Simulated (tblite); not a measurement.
Level: GFN2-xTB in tblite, geometry and Hessian alike; calculated harmonic values, unscaled, isolated species. This tight-binding method is rough: wavenumbers can miss measured ones by several per cent, in bad cases by 10 to 20. Modes of hydrogen on germanium and silicon can be 10 to 20 % off. One conformer each. Open shells enter through the occupations alone, without spin polarisation, and single modes of such species can be off by tens of per cent. Thermal functions are those of the rigid rotor and harmonic oscillator, without mixing of conformers.

Question: Order these by their ideal-gas entropy at 200 K and 1 bar, highest first (cal/(mol K)).
A. `C[C]1CC[C@@H]1CF` (C6H10F) [radical]
B. `CC[C@](C)(F)[C]=O` (C5H8FO) [radical]
C. `CCNN` (C2H8N2)
D. `C=[N][GeH2][NH2]` (CH6GeN2)
E. `C=C[C@@H]1[CH]N[Si@@H](C)N1` (C5H11N2Si) [radical]
F. `[CH]1CC=C[Si@H]1C` (C5H9Si) [radical]

Answer: E (86.2), A (82.3), B (80.4), F (75.4), D (72.0), C (64.8).

```tsv
SMILES	atoms	mass (u)	symmetry number	modes under 300 cm⁻¹	ZPE (kcal/mol)	S translation (cal/(mol K))	S rotation	S vibration	S spin	S	Cp
C=C[C@@H]1[CH]N[Si@@H](C)N1	19	127.07	1	7	94.4	38.5	27.5	18.8	1.4	86.2	29.7
C[C]1CC[C@@H]1CF	17	101.08	1	6	89.1	37.8	26.6	16.5	1.4	82.3	22.5
CC[C@](C)(F)[C]=O	15	103.06	1	6	74.3	37.9	26.4	14.7	1.4	80.4	24.4
C[Si@H]1[CH]CC=C1	15	97.05	1	4	74.0	37.7	25.9	10.5	1.4	75.4	21.7
C=[N][GeH2][NH2]	10	119.97	1	4	42.3	38.3	24.5	9.2	0.0	72.0	19.8
CCNN	12	60.07	1	2	67.1	36.2	23.1	5.4	0.0	64.8	15.6
```

Entropies and Cp are for 200 K and 1 bar.

Cost: 5 of the runs behind this (GFN2-xTB harmonic vibrations; inputs of 10 to 19 atoms) needed 0.33 to 0.61 s of wall time each (median 0.37 s), on one thread of various Arm Neoverse and Intel Xeon processors. The hosts were shared, so the times are rough.
